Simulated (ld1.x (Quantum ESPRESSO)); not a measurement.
**Logarithmic derivatives: europium, PAW**

* Element: Eu (Z = 63)
* Generator: ld1.x (Quantum ESPRESSO) 7.5
* Type: PAW
* Functional: PBE
* Relativity: scalar-relativistic
* Frozen core: [Kr] 4d10
* Valence charge: 17
* Reference configuration: 4f7 5s2 5p6 5d0 6s1.5 6p0.5
* Partial waves: 5s (bound): rcut 1.75, rcutus 1.85 bohr; 6s (bound): rcut 1.75, rcutus 1.85 bohr; 5p (bound): rcut 2.35, rcutus 2.50 bohr; 6p (bound): rcut 2.35, rcutus 2.50 bohr; 5d (bound, empty): rcut 2.15, rcutus 2.60 bohr; 5d channel at 0.85 Ry: rcut 2.15, rcutus 2.60 bohr; 4f (bound): rcut 1.20, rcutus 1.45 bohr; 4f channel at 0.7 Ry: rcut 1.20, rcutus 1.45 bohr
* Local potential: all-electron potential smoothed inside 2.55 bohr (lloc = -2)
* Core correction: a·sin(br)/r model core, default radius (ld1.x builds one for every PAW set, though the input has nlcc=.false.)
* Augmentation charge: BESSEL, radius 1.25 bohr

The phase is arctan(r·u′/u) with u = r·R(r), unwrapped; energies in Ry, scanned from -5 to 5 Ry. A pole is an energy at which the radial function vanishes at the test radius. The pseudo phase is shifted by a multiple of π to meet the all-electron one at the reference energy, and phase errors are pseudo minus all-electron; the curves can meet again beyond the range given. Levels narrower than the energy grid can be missing from the lists of poles.

```csv
channel,radius (bohr),reference energy (Ry),"poles, all-electron","poles, pseudo",unbroken range about the reference energy with phases within 0.05 rad,phase error 1 Ry above the reference energy (rad)
s,2.86,-0.29,"-3.26, 2.97","-3.26, 2.93",the whole range,-0.001
p,2.86,-0.11,"-1.58, 4.36","-1.58, 4.05",the whole range,-0.005
d,2.86,-0.15,0.79,0.79,below 2.8,-0.000
f,2.86,-0.25,"-0.20, 3.69","-0.20, 3.78",the whole range,-0.000
```

The ghost test of this file was not conclusive. Its overlap operator is not positive definite in a basis up to 400 Ry (lowest eigenvalue d -59.41), so the file is unfit for use: the generalised eigenproblem breaks down once the basis is large enough, and its test numbers describe a broken file.

Phases in the d channel:

```
E (Ry)  all-electron  pseudo
 -5.00         1.410   1.411
 -4.48         1.400   1.401
 -3.96         1.388   1.389
 -3.44         1.373   1.374
 -2.92         1.354   1.355
 -2.40         1.327   1.328
 -1.88         1.286   1.287
 -1.36         1.215   1.216
 -0.84         1.044   1.045
 -0.32         0.202   0.202
  0.20        -1.269  -1.269
  0.72        -1.551  -1.551
  1.24        -1.669  -1.669
  1.76        -1.765  -1.763
  2.28        -1.892  -1.883
  2.80        -2.163  -2.113
  3.32        -3.089  -2.780
  3.84        -4.130  -3.884
  4.36        -4.430  -4.308
  4.88        -4.550  -4.466
```

Run time: the run behind this took 3 s of wall time on one thread (processor not recorded).
